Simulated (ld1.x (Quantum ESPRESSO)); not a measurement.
Building the PAW potential for terbium (Tb) (BLYP, scalar-relativistic).

* Element: terbium
* Generator: ld1.x (Quantum ESPRESSO) 7.5
* Type: PAW
* Functional: BLYP
* Relativity: scalar-relativistic
* Frozen core: [Kr] 4d10
* Valence charge: 19
* Reference configuration: 4f9 5s2 5p6 5d0 6s1.75 6p0.25
* Partial waves: 5s (bound): rcut 1.70, rcutus 2.05 bohr; 6s (bound): rcut 1.70, rcutus 2.05 bohr; 5p (bound): rcut 2.50, rcutus 2.65 bohr; 6p (bound): rcut 2.50, rcutus 2.65 bohr; 5d (bound, empty): rcut 2.55, rcutus 3.05 bohr; 5d channel at 0.4 Ry: rcut 2.55, rcutus 3.05 bohr; 4f (bound): rcut 1.00, rcutus 1.10 bohr; 4f channel at 0.2 Ry: rcut 1.00, rcutus 1.10 bohr
* Local potential: all-electron potential smoothed inside 2.20 bohr (lloc = -2)
* Core correction: a·sin(br)/r model core inside 0.90 bohr
* Augmentation charge: PSQ, radius 0.75 bohr

All-electron outer shells of the reference configuration (BLYP, scalar-relativistic, ld1.x):

```json
{"shell": "4p", "level (eV)": "-280.38", "outermost node (bohr)": "0.28", "outermost maximum (bohr)": "0.53"}
{"shell": "4d", "level (eV)": "-147.00", "outermost node (bohr)": "0.26", "outermost maximum (bohr)": "0.55"}
{"shell": "5s", "level (eV)": "-47.63", "outermost node (bohr)": "0.64", "outermost maximum (bohr)": "1.18"}
{"shell": "5p", "level (eV)": "-24.97", "outermost node (bohr)": "0.69", "outermost maximum (bohr)": "1.35"}
{"shell": "6s", "level (eV)": "-3.81", "outermost node (bohr)": "1.60", "outermost maximum (bohr)": "3.45"}
{"shell": "4f", "level (eV)": "-3.17", "outermost node (bohr)": "–", "outermost maximum (bohr)": "0.56"}
{"shell": "5d", "level (eV)": "-1.45", "outermost node (bohr)": "0.78", "outermost maximum (bohr)": "2.14"}
{"shell": "6p", "level (eV)": "-1.20", "outermost node (bohr)": "1.95", "outermost maximum (bohr)": "4.83"}
```

What the tests gave:

* Cutoffs needed: 160 Ry and 260 Ry (the cutoffs (Ry, on a coarse ladder) from which the occupation-weighted sum of valence levels, in a spherical-Bessel basis at the reference potential, stays within 10 and 1 mRy of its value at 400 Ry)
* Ghost test: no extra level below or beside the all-electron valence levels (s, p, d, f tested) (spherical-Bessel basis up to 400 Ry, 20 bohr box)
* Configuration tests: test run stopped at test 4 of 7 (negative rho)
* Lowest eigenvalue of the overlap operator: 0.09 (p channel)
* Density cutoff estimated by the generator: 968 Ry

Generation and tests took about 4.3 s on one core of a shared server CPU.
